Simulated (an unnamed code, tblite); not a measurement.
Species of one formula, C₄H₁₂Si (singlet), each relaxed with r2SCAN-D4/def2-SVP in the unnamed code.

The xTB rows come from tblite. B3LYP takes the VWN-RPA correlation. Correlated methods freeze 9 core orbitals.

Other spin states weren't relaxed.

A: SiHMe2Et (C₄H₁₂Si)

```xyz
17

C     1.5700   -0.3424    1.0125
C    -0.6557   -2.2159   -0.0302
C    -0.9727    0.8487   -0.3032
C    -0.3437    2.2284   -0.5238
Si    0.2538   -0.5914   -0.3127
H     0.9268   -0.6329   -1.6555
H     2.1549    0.5749    0.8367
H     2.2773   -1.1876    1.0349
H     1.1106   -0.2629    2.0124
H    -1.4293   -2.3818   -0.7977
H    -1.1524   -2.2227    0.9545
H     0.0365   -3.0732   -0.0623
H    -1.5170    0.8261    0.6603
H    -1.7370    0.6502   -1.0777
H    -1.0993    3.0315   -0.5265
H     0.3864    2.4725    0.2656
H     0.1908    2.2783   -1.4872
```

B: Si(tBu)H3 (C4H12Si)

```xyz
17

C     0.0103   -0.0886   -0.0619
C    -1.3048   -0.8822   -0.0303
C     1.1536   -0.9567    0.4853
C     0.3257    0.3359   -1.5042
Si   -0.1705    1.4682    1.0249
H    -1.2192   -1.7874   -0.6595
H    -1.5612   -1.2128    0.9901
H    -2.1518   -0.2911   -0.4168
H     0.9634   -1.2828    1.5215
H     2.1185   -0.4229    0.4707
H     1.2699   -1.8670   -0.1315
H     1.2654    0.9097   -1.5683
H    -0.4783    0.9550   -1.9360
H     0.4386   -0.5559   -2.1481
H     1.1010    2.2587    1.0170
H    -0.4846    1.0833    2.4372
H    -1.2759    2.3368    0.5098
```

C: SiEt2H2 (C₄H₁₂Si)

```xyz
17

C    -0.015   -1.055    1.293
C    -0.840   -2.335    1.457
C     0.734    1.430   -0.448
C     0.568    2.207   -1.757
Si   -0.277   -0.163   -0.351
H    -0.246   -0.343    2.108
H     1.063   -1.278    1.392
H    -0.650   -2.823    2.427
H    -1.921   -2.129    1.400
H    -0.608   -3.071    0.669
H     1.797    1.171   -0.288
H     0.451    2.064    0.413
H     1.173    3.129   -1.766
H     0.875    1.605   -2.627
H    -0.481    2.503   -1.921
H    -1.733    0.159   -0.520
H     0.109   -1.071   -1.481
```

D: SiMe4 (C4H12Si)

```xyz
17

C    -0.9054   -1.6193   -0.3347
C    -1.0121    1.4379   -0.6798
C     1.6855   -0.0364   -0.8436
C     0.2320    0.2178    1.8581
Si    0.0000    0.0000    0.0000
H    -1.8964   -1.6327    0.1489
H    -0.3374   -2.4836    0.0481
H    -1.0610   -1.7765   -1.4151
H    -0.5098    2.4030   -0.4998
H    -2.0069    1.4880   -0.2065
H    -1.1664    1.3416   -1.7675
H     2.2423    0.8994   -0.6690
H     1.5861   -0.1650   -1.9344
H     2.3054   -0.8669   -0.4665
H     0.8214   -0.6087    2.2889
H    -0.7373    0.2435    2.3836
H     0.7601    1.1579    2.0894
```

Estimate their order by electronic energy at CAM-B3LYP-D4/def2-TZVP, counted from the lowest.

D (0.0) < A (53.9) < C (107.2) < B (137.9), in kJ/mol.

Do the other levels pick the same lowest one?

Not GFN1-xTB, GFN2-xTB. Energies above each level's lowest (kJ/mol):

| level | A | B | C | D |
| --- | --- | --- | --- | --- |
| GFN1-xTB | 19.4 | 0.0 | 21.4 | 20.0 |
| GFN2-xTB | 49.6 | 0.0 | 34.6 | 65.2 |
| HF/STO-3G | 58.4 | 163.0 | 113.8 | 0.0 |
| HF/def2-SVP | 43.6 | 118.9 | 85.1 | 0.0 |
| HF/def2-TZVP | 48.9 | 135.5 | 95.9 | 0.0 |
| PBE-D4/def2-SVP | 46.6 | 117.0 | 92.7 | 0.0 |
| PBE-D4/def2-TZVP | 54.3 | 139.2 | 107.9 | 0.0 |
| r2SCAN-D4/def2-TZVP | 58.4 | 147.4 | 115.9 | 0.0 |
| B3LYP-D4/def2-TZVP | 54.3 | 139.0 | 107.8 | 0.0 |
| PBE0-D4/def2-SVP | 47.9 | 120.7 | 95.1 | 0.0 |
| PBE0-D4/def2-TZVP | 54.5 | 140.2 | 108.4 | 0.0 |
| CAM-B3LYP-D4/def2-TZVP | 53.9 | 137.9 | 107.2 | 0.0 |
| MP2/def2-SVP | 45.6 | 103.3 | 89.3 | 0.0 |
| MP2/def2-TZVP | 56.4 | 133.1 | 111.8 | 0.0 |
| CCSD/def2-SVP | 42.0 | 99.7 | 82.1 | 0.0 |
| CCSD(T)/def2-SVP | 41.9 | 96.3 | 81.9 | 0.0 |
Point groups (tolerance 0.1 Å): A not assigned, B C3v, C not assigned, D Td. From def2-SVP to def2-TZVP the PBE0 values move by up to 19.4 kJ/mol, so results in the small set are rough.

Timing (inputs of 17 atoms), wall time on Arm Neoverse V2: PBE0-D4/def2-SVP single point in the unnamed code (4 runs), 1.3 to 1.6 s each on 4 threads; B3LYP-D4/def2-TZVP single point in the unnamed code (4 runs), 2.5 to 3 s each on 4 threads; PBE-D4/def2-TZVP single point in the unnamed code (4 runs), 2.4 to 2.6 s each on 4 threads; PBE0-D4/def2-TZVP single point in the unnamed code (4 runs), 2.6 to 4.5 s each on 4 threads; CCSD(T)/def2-SVP single point in the unnamed code (4 runs), 12 to 13 s each on 4 threads. Each time covers all that its run computed. The hosts were shared, and the unnamed code was a development build.
